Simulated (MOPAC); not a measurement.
Input for MOPAC: PM6 on H6InN (SMILES N.[InH3]), a point of a bond scan (R = 0.811 Å).

```
PM6 1SCF PRECISE CHARGE=0 THREADS=1
H6InN

In    -0.31955275 1    -0.04954558 1     0.23611155 1
H      0.53990226 1    -0.80253551 1     1.55008233 1
H     -0.72353603 1     1.64023886 1     0.35273930 1
H     -1.21100691 1    -1.05393768 1    -0.87234772 1
N      1.61916781 1     0.25104651 1    -1.19637280 1
H      1.40863391 1     0.60662513 1    -1.89457826 1
H      2.04781425 1    -0.64205645 1    -1.41350722 1
H      2.31473594 1     0.83317866 1    -0.74269321 1
```

It printed:

```
*******************************************************************************
 **                                                                           **
 **                              MOPAC v23.2.5                                **
 **                                                                           **
 *******************************************************************************
 ** MOPAC's Digital Object Identifier: https://doi.org/10.5281/zenodo.6511958 **
 **                                                                           **
 ** Please cite the open-source release paper for use of this MOPAC version:  **
 ** J. E. Moussa and J. J. P. Stewart (2026)                                  **
 ** MOPAC: An open-source semiempirical molecular orbital program             **
 ** J. Open Source Softw., 11(119), 8025, https://doi.org/10.21105/joss.08025 **
 *******************************************************************************

                              PM6 CALCULATION RESULTS

 *******************************************************************************
 *  PM6        - The PM6 Hamiltonian to be used
 *
 *
 *
 *                 CHARGE ON SYSTEM = 0
 *
 *
 *
 *  PRECISE    - TIGHTER CRITERIA TO BE USED
 *  1SCF       - DO 1 SCF AND THEN STOP
 *  THREADS=1  - MULTI-THREADING NOT USED
 *  T=         - A TIME OF 172800.0 SECONDS REQUESTED
 *  DUMP=N     - RESTART FILE WRITTEN EVERY 7200.0 SECONDS REQUESTED
 *******************************************************************************
PM6 1SCF PRECISE CHARGE=0 THREADS=1
 H6InN

   ATOM   CHEMICAL          X               Y               Z
  NUMBER   SYMBOL      (ANGSTROMS)     (ANGSTROMS)     (ANGSTROMS)

     1      In         -0.31955275  *  -0.04954558  *   0.23611155  *
     2       H          0.53990226  *  -0.80253551  *   1.55008233  *
     3       H         -0.72353603  *   1.64023886  *   0.35273930  *
     4       H         -1.21100691  *  -1.05393768  *  -0.87234772  *
     5       N          1.61916781  *   0.25104651  *  -1.19637280  *
     6       H          1.40863391  *   0.60662513  *  -1.89457826  *
     7       H          2.04781425  *  -0.64205645  *  -1.41350722  *
     8       H          2.31473594  *   0.83317866  *  -0.74269321  *



          CARTESIAN COORDINATES

    NO.       ATOM           X           Y           Z

     1        In         -0.3196     -0.0495      0.2361
     2         H          0.5399     -0.8025      1.5501
     3         H         -0.7235      1.6402      0.3527
     4         H         -1.2110     -1.0539     -0.8723
     5         N          1.6192      0.2510     -1.1964
     6         H          1.4086      0.6066     -1.8946
     7         H          2.0478     -0.6421     -1.4135
     8         H          2.3147      0.8332     -0.7427

 General Reference for PM6:
 "Optimization of Parameters for Semiempirical Methods V: Modification of NDDO Approximations
 and Application to 70 Elements", J. J. P. Stewart, J. Mol. Mod., 13, 1173-1213 (2007)
 URL: https://link.springer.com/article/10.1007/s00894-007-0233-4

           Empirical Formula: H6 N In  =     8 atoms



      MOLECULAR POINT GROUP   :   Cs


      RHF CALCULATION, NO. OF DOUBLY OCCUPIED LEVELS = 7


 -------------------------------------------------------------------------------
 PM6 1SCF PRECISE CHARGE=0 THREADS=1
 H6InN



     1SCF WAS SPECIFIED, SO BFGS WAS NOT USED
     SCF FIELD WAS ACHIEVED


                              PM6 CALCULATION
                                                       MOPAC v23.2.5 Linux




          FINAL HEAT OF FORMATION =         93.34361 KCAL/MOL =     390.54966 KJ/MOL


          COSMO AREA              =         97.91 SQUARE ANGSTROMS
          COSMO VOLUME            =         79.51 CUBIC ANGSTROMS

          IONIZATION POTENTIAL    =         10.367423 EV
          HOMO LUMO ENERGIES (EV) =        -10.367  2.939
          NO. OF FILLED LEVELS    =          7
          MOLECULAR WEIGHT        =        134.8741         POINT GROUP:  Cs

          MOLECULAR DIMENSIONS (Angstroms)

            Atom       Atom       Distance
            H     7    H     3     4.00111
            H     8    H     4     3.78113
            H     6    H     2     3.46207


          SCF CALCULATIONS        =          1





   ATOM   CHEMICAL          X               Y               Z
  NUMBER   SYMBOL      (ANGSTROMS)     (ANGSTROMS)     (ANGSTROMS)

     1      In         -0.31955275  *  -0.04954558  *   0.23611155  *
     2       H          0.53990226  *  -0.80253551  *   1.55008233  *
     3       H         -0.72353603  *   1.64023886  *   0.35273930  *
     4       H         -1.21100691  *  -1.05393768  *  -0.87234772  *
     5       N          1.61916781  *   0.25104651  *  -1.19637280  *
     6       H          1.40863391  *   0.60662513  *  -1.89457826  *
     7       H          2.04781425  *  -0.64205645  *  -1.41350722  *
     8       H          2.31473594  *   0.83317866  *  -0.74269321  *

                             CARTESIAN COORDINATES

   1   In       -0.319552750    -0.049545580     0.236111550
   2    H        0.539902260    -0.802535510     1.550082330
   3    H       -0.723536030     1.640238860     0.352739300
   4    H       -1.211006910    -1.053937680    -0.872347720
   5    N        1.619167810     0.251046510    -1.196372800
   6    H        1.408633910     0.606625130    -1.894578260
   7    H        2.047814250    -0.642056450    -1.413507220
   8    H        2.314735940     0.833178660    -0.742693210


           Empirical Formula: H6 N In  =     8 atoms



      MOLECULAR POINT GROUP   :   Cs


                  EIGENVALUES
 -33.91060 -18.07359 -17.41145 -13.74823 -11.15093 -10.36794 -10.36742   2.93881
   4.20638   4.39400   4.90389   4.91885   5.59232   6.66729


              NET ATOMIC CHARGES AND DIPOLE CONTRIBUTIONS

  ATOM NO.   TYPE          CHARGE      No. of ELECS.   s-Pop       p-Pop
    1         In           0.011855        2.9881     1.07226     1.91589
    2          H          -0.050272        1.0503     1.05027
    3          H          -0.049586        1.0496     1.04959
    4          H          -0.049586        1.0496     1.04959
    5          N          -0.449745        5.4497     1.47917     3.97057
    6          H           0.169735        0.8303     0.83026
    7          H           0.208800        0.7912     0.79120
    8          H           0.208800        0.7912     0.79120
 DIPOLE           X         Y         Z       TOTAL
 POINT-CHG.     2.338     0.195    -1.360     2.712
 HYBRID         1.209     0.256    -1.044     1.618
 SUM            3.547     0.451    -2.404     4.309


          ATOMIC ORBITAL ELECTRON POPULATIONS

     Atom    s        px        py        pz
    1 In   1.07226   0.40645   0.88166   0.62778
    2  H   1.05027
    3  H   1.04959
    4  H   1.04959
    5  N   1.47917   1.44670   1.18554   1.33833
    6  H   0.83026
    7  H   0.79120
    8  H   0.79120

 **********************
 *                    *
 * JOB ENDED NORMALLY *
 *                    *
 **********************




 == MOPAC DONE ==
```

The run finished.

Cost: roughly 0.03 core-seconds.
